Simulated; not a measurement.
Np2+, configuration [Rn] 5f3 7s2 (not the ground configuration). All-electron calculation, scalar-relativistic Kohn-Sham, PBE, spin-polarised, spherical densities, point nucleus; open shells are filled with parallel spins first (spin-orbit coupling, left out, can overturn this in heavy ions). Program: a radial shooting solver on a logarithmic mesh with Libxc functionals.

Normalised radial functions P(r) = r R(r), r in bohr:

```
   r/bohr * 6s down, o 6p down, + 7s up (the largest magnitude, 1.02, reaches the edge; | marks zero, & curves that meet)
0.0007364                             o+*
0.0008641                             o+*
 0.001006                             o+*
 0.001181                             o+*
 0.001374                             o+*
 0.001613                             o+*
 0.001878                             o+ *
 0.002203                             o+ *
 0.002586                             o+ *
  0.00301                             o+ *
 0.003532                             o+ *
 0.004112                             |&  *
 0.004826                             |&  *
 0.005618                             |&  *
 0.006593                             |& *
 0.007675                             |& *
 0.009007                             |+o*
  0.01057                             |+&
   0.0123                             |& o
  0.01444                             &  o
  0.01681                            *+  o
  0.01973                           *+|   o
  0.02297                          * +|   o
  0.02695                         * + |   o
  0.03137                        *  + |   o
  0.03682                        *  + |   o
  0.04321                        *  + |  o
   0.0503                          * +| o
  0.05903                            *&
  0.06872                           o |+*
  0.08064                         o   | +  *
  0.09388                       o     |  +   *
   0.1102                       o     |  +   *
   0.1282                        o    | +   *
   0.1505                           o |+*
   0.1766                          * +| o
   0.2056                     *    +  |    o
   0.2413                   *     +   |       o
   0.2809                    *    +   |       o
   0.3296                          * +|    o
   0.3837                             o +  *
   0.4503                      o      |    +      *
   0.5243                 o           |     +        *
   0.6152                o            |    +      *
    0.722                    o        |+  *
   0.8405                     *   + o |
   0.9863          *          +       |       o
    1.148    *               +        |                o
    1.347  *                   +      |                     o
    1.569     *                     + |                       o
    1.841           *                 |    +                o
    2.143                 *           |          +      o
    2.515                      *      |           o   +
    2.951                          *  |      o          +
    3.436                            *|   o            +
    4.032                             * o          +
    4.694                             *o       +
    5.508                             &    +
    6.412                             &  +
    7.525                             &+
     8.76                             &
    10.28                             &
```

6s down: eigenvalue -68.851 eV, 5 radial nodes at r = 0.0151, 0.0621, 0.160, 0.351, 0.761 bohr, <r> = 1.42 bohr, 90 % of the charge inside 2.01 bohr. 6p down: eigenvalue -41.991 eV, 4 radial nodes at r = 0.0586, 0.167, 0.383, 0.864 bohr, <r> = 1.73 bohr, 90 % of the charge inside 2.47 bohr. 7s up: eigenvalue -17.668 eV, 6 radial nodes at r = 0.0151, 0.0621, 0.159, 0.349, 0.738, 1.66 bohr, <r> = 3.26 bohr, 90 % of the charge inside 4.61 bohr.

Cost: the calculation behind this took 0.47 s on one thread of Arm Neoverse N1. The host was shared with other jobs.
